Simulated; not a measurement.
Task: Coulomb parameter of the 5f shell of neutral americium in the model configuration [Rn] 5f5.5 7s2 7p1.5, as a second difference U = [E(n + 0.5) + E(n - 0.5) - 2 E(n)] / (0.5)^2 with all orbitals relaxed. "Bare": the charge of the atom changes with n. "Screened": the 7p shell takes up the change at fixed total charge, which measures U(5f,5f) + U(7p,7p) - 2 U(5f,7p). Calculated with a radial shooting solver on a logarithmic mesh with Libxc functionals: scalar-relativistic Kohn-Sham, r2SCAN, spin-unpolarised, spherical densities, finite nucleus; meta-GGA in the generalised Kohn-Sham scheme; Fermi nuclear charge, rms radius 5.9048 fm. Estimate both.

Result: U(bare) = 11.306 eV, U(screened by 7p) = 5.729 eV, against the Slater integral F0(5f,5f) = 20.153 eV with frozen orbitals. The step up makes a negative ion, whose loosely bound charge lowers the bare value.

Cost: 5 timed runs behind this took 0.15 to 0.16 s of wall time each (median 0.15 s), on one thread (processor not recorded).
